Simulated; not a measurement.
A nudged elastic band was laid between two geometries of ClH + F2GeH2 (7 atoms, charge 0, multiplicity 1).

Computed with RKS PBE-D4/def2-SVPD.

```yaml
movable_images: 9
climbing_image: yes
spring: 5.0 eV/Å²
optimiser: quadratic models (default)
start_path: through a guess of the saddle point
force_threshold: 0.05 eV/Å
iteration_limit: 60
end_points: relaxed
```

Image 0:

```xyz
7
Properties=species:S:1:pos:R:3
Ge 0.317 -0.200 0.025
H 0.877 -0.464 1.432
F 1.646 0.348 -0.995
F -0.725 1.247 0.148
H -0.479 -1.255 -0.760
Cl -2.775 -0.247 1.925
H -2.169 0.688 1.228
```

Image 10:

```xyz
7
Properties=species:S:1:pos:R:3
Ge -0.701 0.399 -0.366
H 0.539 -1.106 2.214
F 0.853 0.963 0.217
F -0.945 1.238 -1.886
H -0.677 -1.117 -0.595
Cl -2.214 1.078 1.000
H -0.164 -1.340 2.416
```

**Question.** Which bonds break or form, and what moves?

**Answer.** Bonds broken: Ge1–H2, Cl6–H7. Bonds formed: Ge1–Cl6, H2–H7. ClH + F2GeH2 becomes ClF2GeH + H2.

**Question.** What energy profile does the band end with?

**Answer.** The run converged. The highest image is number 5 of 0 to 10, 1.50 eV above the first end and 1.74 eV above the last; the last end lies 0.24 eV below the first. A vibrational analysis at the climbing image gives one clearly imaginary mode, 869i cm⁻¹: a first-order saddle point. The orbitals stay closed-shell, which can raise the energy where a bond breaks towards radicals; this wasn't checked here.

```csv
image,path coordinate (Å),energy (eV),Ge1–H2 (Å),Cl6–H7 (Å),Ge1–Cl6 (Å)
0,0.00,0.00,1.54,1.31,3.63
1,0.77,0.06,1.54,1.30,3.47
2,1.55,0.12,1.54,1.30,3.45
3,2.32,0.18,1.54,1.30,3.40
4,3.10,0.47,1.57,1.33,3.00
5,3.87,1.50,1.79,1.71,2.50
6,4.82,0.48,2.45,2.28,2.21
7,5.78,-0.09,3.16,2.68,2.16
8,6.73,-0.21,3.61,3.49,2.15
9,7.68,-0.22,3.46,3.61,2.15
10,8.64,-0.24,3.23,3.47,2.15
```

**Question.** What is the geometry of the highest image?

**Answer.** 
```xyz
7
Properties=species:S:1:pos:R:3
Ge -0.335 0.013 -0.064
H 0.221 -0.145 1.629
F 1.417 0.173 -0.341
F -0.819 1.603 -0.605
H -0.714 -1.258 -0.832
Cl -2.365 -0.111 1.397
H -0.713 -0.158 1.819
```

**Question.** What are the harmonic wavenumbers there?

**Answer.** 869i, 92, 165, 234, 272, 351, 579, 626, 680, 737, 943, 976, 1415, 2095, 2146 cm⁻¹.

Run time: 2.2 min on 4 threads of Intel(R) Xeon(R) Platinum 8488C (Sapphire Rapids) (shared host), peak memory 0.22 GiB.
